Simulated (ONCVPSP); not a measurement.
**Building the ONCV potential for protactinium (Pa) (PBEsol, scalar-relativistic).**

```
Element                 : Pa
Generator               : ONCVPSP 4.0.1
Type                    : optimised norm-conserving Vanderbilt (ONCV)
Functional              : PBEsol
Relativity              : scalar-relativistic
Frozen core             : [Xe] 4f14 5d10 6s2
Valence charge          : 11
Reference configuration : 5f2 6p6 6d1 7s1.5 (charge +0.5)
Partial waves           : 7s: rc 3.45 bohr, ncon 5, nbas 8, qcut 1.9 1/bohr, 1 projector; 6p: rc 1.75 bohr, ncon 3, nbas 7, qcut 5.5 1/bohr, 1 projector; 6d: rc 3.50 bohr, ncon 3, nbas 8, qcut 4.3 1/bohr, 3 projectors, debl 1.4 Ha; 5f: rc 1.65 bohr, ncon 4, nbas 9, qcut 11.1 1/bohr, 2 projectors, debl 2.9 Ha
Local potential         : polynomial inside 1.45 bohr (lpopt 1, dvloc0 4 Ha)
Core correction         : Teter function, fcfact 5.5, rcfact 1.4
```

Poles of the logarithmic derivatives, all-electron (AE) and pseudo (PS). s: poles at -1.8, 0.5, 3.4 (AE) and 0.1, 0.8, 3.4 (PS) Ha. p: poles at 1.8 (AE) and 1.1, 4.0 (PS) Ha. d: poles at 0.1, 2.1 (AE) and 0.1, 2.1, 5.0 (PS) Ha. f: poles at 0.9 (AE) and 0.9 (PS) Ha. Test radii: s 3.50, p 1.78, d 3.56, f 1.68 bohr.

* Cutoffs needed: 43 Ha and 49 Ha (the cutoffs (Ha) at which the residual kinetic energy of the hardest occupied pseudo-wave falls to 1 and 0.1 mHa per electron)
* Ghost test: ghosts flagged at negative energy: s at -113.4 eV; GHOST(+) flagged for s at 4.1 eV; a true bound ghost makes a file unfit for plane-wave use
* Configuration tests: 3 of 4 tests not solved or not reliable
* rms error of d²Exc/dni dnj: 7.41 mHa without and 1.38 mHa with the model core

The ONCVPSP run behind this took 7.1 s of wall time on one thread (processor not recorded).
